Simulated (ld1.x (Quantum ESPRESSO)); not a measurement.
# PBE RRKJ dataset for polonium (Po), scalar-relativistic all-electron reference.

Po (Z = 84), norm-conserving RRKJ (Kleinman–Bylander form), made with ld1.x (Quantum ESPRESSO) 7.5 (PBE, scalar-relativistic). Core [Xe] 4f14, reference 5d10 6s2 6p4. Waves: 6p (bound): rc 2.05 bohr; 5d (bound): rc 1.50 bohr; 6s (bound): rc 1.60 bohr. Local part: the s channel. Core correction: none.

All-electron outer shells of the reference configuration (PBE, scalar-relativistic, ld1.x):

```json
{"shell": "5s", "level (eV)": "-171.91", "outermost node (bohr)": "0.43", "outermost maximum (bohr)": "0.76"}
{"shell": "5p", "level (eV)": "-106.19", "outermost node (bohr)": "0.47", "outermost maximum (bohr)": "0.83"}
{"shell": "5d", "level (eV)": "-33.23", "outermost node (bohr)": "0.50", "outermost maximum (bohr)": "0.99"}
{"shell": "6s", "level (eV)": "-16.91", "outermost node (bohr)": "0.96", "outermost maximum (bohr)": "1.79"}
{"shell": "6p", "level (eV)": "-5.62", "outermost node (bohr)": "1.11", "outermost maximum (bohr)": "2.30"}
```

**Question.** Does this generation succeed?

**Answer.** No. ld1.x (Quantum ESPRESSO) 7.5 stopped with "compute_phi: phi has nodes before r_c": the RRKJ expansion in Bessel functions gave a pseudo-wave with a node inside its radius. Before that it printed "This function has    1 nodes for 0 < r <    2.053".

Time and hardware: the run behind this lasted 0.17 s of wall time on one thread (processor not recorded).
